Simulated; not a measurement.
Spin polarisation of the 5f9 shell in neutral berkelium. Start: [Rn] 5f(up 4.5, down 4.5) 7s2; electrons of 5f are moved from spin down to spin up, other shells keep equal spins. All-electron calculation, scalar-relativistic Kohn-Sham, BLYP, spin-polarised, spherical densities, finite nucleus; Fermi nuclear charge, rms radius of each element as measured or else 0.836 A^(1/3) + 0.57 fm. Program: a radial shooting solver on a logarithmic mesh with Libxc functionals.

| moment (Bohr magnetons) | E - E(0) (eV) | e(5f up) (eV) | e(5f down) (eV) | 7s down minus up (eV) |
|---|---|---|---|---|
| 0 | 0.000 | -3.364 | -3.364 | 0.000 |
| 1 | -0.133 | -3.621 | -3.087 | 0.043 |
| 2 | -0.533 | -3.858 | -2.792 | 0.087 |
| 3 | -1.199 | -4.073 | -2.479 | 0.131 |
| 4 | -2.127 | -4.266 | -2.148 | 0.175 |
| 5 | -3.317 | -4.435 | -1.798 | 0.220 |

At moment 5 the spin-polarisation energy is -3.317 eV and the 5f exchange splitting 2.637 eV, that is 0.527 eV per Bohr magneton; E = -I m^2/4 would give I = 0.531 eV.

Timing: 6 timed runs behind this took 0.49 to 0.51 s of wall time each (median 0.51 s), on one thread (processor not recorded).
